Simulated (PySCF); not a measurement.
Structure problem from calculated spectra and properties.

Elements present: C, Ga, H and S. Monoisotopic mass: 133.9681 u.

- Rotational structure: rotational constants A, B, C: 5.553, 1.804, 1.552 GHz [PBE0-D3(BJ)/def2-SVP]
- UV, strongest line: among the 15 lowest singlet transitions: S12 at 7.58 eV (164 nm, f = 0.291) [TDDFT PBE0/def2-SVPD]
- Dipole: 4.38 D [PBE0/def2-SVPD]
- 1H NMR: chemical shifts (computed TMS as zero) by class: 4.28 (3 H), 2.12 (6 H) ppm [GIAO B3LYP/pcSseg-1 (pcSseg-2 on Ga)]
- UV, first state: lowest singlet excitation: 6.37 eV (195 nm, f = 0.003) [TDDFT PBE0/def2-SVPD]
- 13C NMR: chemical shifts (computed TMS as zero) by class: 26.3 (2 C) ppm [GIAO B3LYP/pcSseg-1 (pcSseg-2 on Ga)]
- Polarisability: 83.3 au [PBE0/def2-SVPD]
- NMR, other nuclei: isotropic shieldings of nuclei other than C and H, by class: 551 (1 S), 1467 (1 Ga) ppm [GIAO B3LYP/pcSseg-1 (pcSseg-2 on Ga)]

Electronic properties: PySCF, gas phase, density fitting. Levels stand in brackets. Geometry: PBE0-D3(BJ)/def2-SVP; no solvent, vibrations or thermal averaging. The calculation is non-relativistic and has no spin–orbit coupling, an omission that weighs most on gallium. NMR classes are plain means over equivalent atoms (diastereotopic ones count apart unless rotation or inversion swaps them), as if these changed places fast.

Question: Which formula fits the mass and the elements?

Answer: C2H9GaS (calculated 133.9681). No other formula that holds each of these elements comes within 0.0003 u with a fitting electron parity and a possible valence count.

Question: Give a SMILES that accounts for the data.

Answer: 2 carbons fall into 1 class: carbon bonded to S and 3 H (26.3 ppm, 2 C). Hydrogen classes from least to most shielded: 3 H on a gallium bonded to S and 3 H (4.28 ppm), 6 H on 2 like atoms (carbon bonded to S and 3 H) (2.12 ppm). The other shieldings belong to: 551 ppm, sulfur bonded to 2 C and Ga; 1467 ppm, gallium bonded to S and 3 H. The optimised geometry has point group Cs and is an asymmetric top. Structure: Ga(SMe2)H3, `[H][Ga]([H])([H])<-[S](C)C`. The assignments are read from this structure; whether some other isomer fits the data as well wasn't checked. NMR values of atoms bound to Ga lack the spin–orbit term that these neighbours bring.

Wall-clock times with 13 atoms in the input: B3LYP/pcSseg-1 Ga:pcSseg-2 NMR shielding, 45 s; TDDFT PBE0/def2-SVPD, 77 s; PBE0-D3(BJ)/def2-SVP geometry optimisation, 2.1 min. They ran on one thread of Intel Xeon at 2.5 GHz. The times give a sense of scale, and aren't a controlled comparison. The hosts were shared with other jobs.
